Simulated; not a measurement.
Cost and result for the atomization energy of `BN([SiH2][SiH3])c1ccccc1` (22 atoms, 22 bonds).

```xyz
22

B    -2.741   -0.021    0.259
N    -1.393   -0.412    0.283
Si   -0.924   -2.117    0.232
Si    0.845   -2.394   -1.281
C    -0.334    0.537    0.306
C     0.727    0.381    1.193
C     1.773    1.290    1.198
C     1.771    2.364    0.323
C     0.714    2.520   -0.563
C    -0.329    1.610   -0.578
H    -3.584   -0.867    0.209
H    -3.019    1.142    0.298
H    -0.511   -2.596    1.581
H    -2.123   -2.887   -0.180
H     0.573   -1.621   -2.522
H     0.952   -3.838   -1.632
H     2.142   -1.952   -0.706
H     0.722   -0.445    1.896
H     2.591    1.159    1.897
H     2.589    3.074    0.327
H     0.706    3.353   -1.257
H    -1.146    1.719   -1.282
```

Total charge 0; spin multiplicity 1. The geometry is a stationary point of PBE0-D4/def2-TZVP. It is one conformer, not always the lowest. Program: an electronic-structure code. All runs use 4 threads of an AMD EPYC 7R13 on a shared host and a share of an NVIDIA H100 80 GB. Times are those of one run each, without the atoms' runs, and a repeat can differ threefold. Electronic energies, without spin–orbit coupling; frozen cores. CCSD(T)/CBS adds CCSD(T) − MP2 in def2-TZVPP to the MP2 limit, and its time is that of the two runs behind it. T1 = 0.012; the RHF reference is unstable towards UHF. HSE06 is the plane-wave form, built on full-range PBE exchange.

CCSD(T)/CBS is a level of theory with its own doubt, some kJ/mol a heavy atom from the limit and from the frozen cores, so smaller differences don't rank the functionals.

```
                  level  functions  wall time  atomization (kJ/mol)  difference from CCSD(T)/CBS  per bond
       CCSD(T)/def2-SVP        208      5.5 s                8679.8                       -391.5     -17.8
   revPBE-D4/def2-TZVPP        500      6.5 s                9124.4                         53.1       2.4
     BLYP-D4/def2-TZVPP        500      6.5 s                9109.3                         38.0       1.7
      B97M-V/def2-TZVPP        500      6.5 s                9146.4                         75.1       3.4
    BHLYP-D4/def2-TZVPP        500        8 s                8908.3                       -163.0      -7.4
CAM-B3LYP-D4/def2-TZVPP        500        8 s                9154.2                         82.9       3.8
    PBE-QIDH/def2-TZVPP        500      9.5 s                9100.1                         28.8       1.3
    HSE06-D4/def2-TZVPP        500       10 s                9195.4                        124.1       5.6
      B2PLYP/def2-TZVPP        500       11 s                9016.3                        -55.0      -2.5
     ωB97X-V/def2-TZVPP        500       12 s                9129.7                         58.4       2.7
         MP2/def2-QZVPP        956       21 s                9159.9                         88.6       4.0
     CCSD(T)/def2-TZVPP        500       75 s                8853.2                       -218.1      -9.9
      CCSD(T)/CBS(def2)          –       96 s                9071.3                          0.0       0.0
```

From PBE to PBE0 (25 % exact exchange), in def2-TZVPP and without D4, the atomization energy moves by −124.0 kJ/mol: exact exchange takes away binding that semilocal exchange gives to molecules. In def2-TZVPP, CCSD(T) changes the Hartree–Fock value by +2076.6 kJ/mol (the triples alone add +150.4 kJ/mol) and MP2 changes it by +2254.3 kJ/mol; breaking electron pairs costs correlation energy, which Hartree–Fock lacks. The D4 term adds +115.0 kJ/mol with B3LYP and +62.5 kJ/mol with PBE0; it sums over pairs of atoms, weighted by their polarisabilities, and B3LYP, whose exchange is more repulsive, gets the larger term.

B3LYP here is the variant with VWN-RPA as its local correlation; programs differ in this.
